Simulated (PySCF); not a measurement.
Bonds: In1-O4, In1-O10, O4-C5, O4-In7, C5-C6, In7-O10, O10-C11, C11-C12. In1 carries H2, H3; C5 carries H13, H14; C6 carries H15, H16, H17; In7 carries H8, H9; C11 carries H18, H19; C12 carries H20, H21, H22.

Geometry: PBE0-D3(BJ)/def2-SVP; GIAO shifts from PySCF 2.14, gas phase, scalar relativity only through the core potential, averaged over equivalent atoms.

At wB97X-D/pcSseg-1 (def2-TZVP on In) (272 basis functions, 3.5 min wall time on 1 thread of an AMD EPYC, shared host):
| atoms | δ (ppm) |
| --- | --- |
| H2/H3/H8/H9 | 5.23 |
| H13/H14/H18/H19 | 3.71 |
| H15/H16/H17/H20/H21/H22 | 1.20 |
| O4/O10 | 40.7 |
| C5/C11 | 63.5 |
| C6/C12 | 24.1 |

Chemical shifts δ = σref − σ; TMS for 1H (σ = 31.38 ppm) and 13C (σ = 184.54 ppm); H2O for 17O (σ = 333.19 ppm), all at this level.

Q: Predict the values at PBE0/pcSseg-1 (def2-TZVP on In) on the same geometry.

A: 
```
                  atoms  δ at PBE0/pcSseg-1 (def2-TZVP on In)  change
            H2/H3/H8/H9                                  5.32   +0.09
        H13/H14/H18/H19                                  3.77   +0.06
H15/H16/H17/H20/H21/H22                                  1.20   +0.00
                 O4/O10                                  50.1    +9.4
                 C5/C11                                  64.2    +0.7
                 C6/C12                                  23.9    -0.2
```

Scale: TMS for 1H (31.27 ppm) and 13C (184.41 ppm); H2O for 17O (334.56 ppm) (reference shieldings calculated alike).

The largest change is at O4/O10 (oxygen bonded to C, 2 In). Cost: 272 basis functions, 3.6 min wall time on 1 thread of an AMD EPYC, shared host.

In is described by an effective core potential, so it has no shielding of its own here; spin–orbit effects on the atoms bonded to it, which can be large, are absent, and the values of these neighbours are rough. Experimental scales use liquid or dissolved standards, which lie at an offset from isolated H2O (liquid H2O: subtract about 36 ppm).
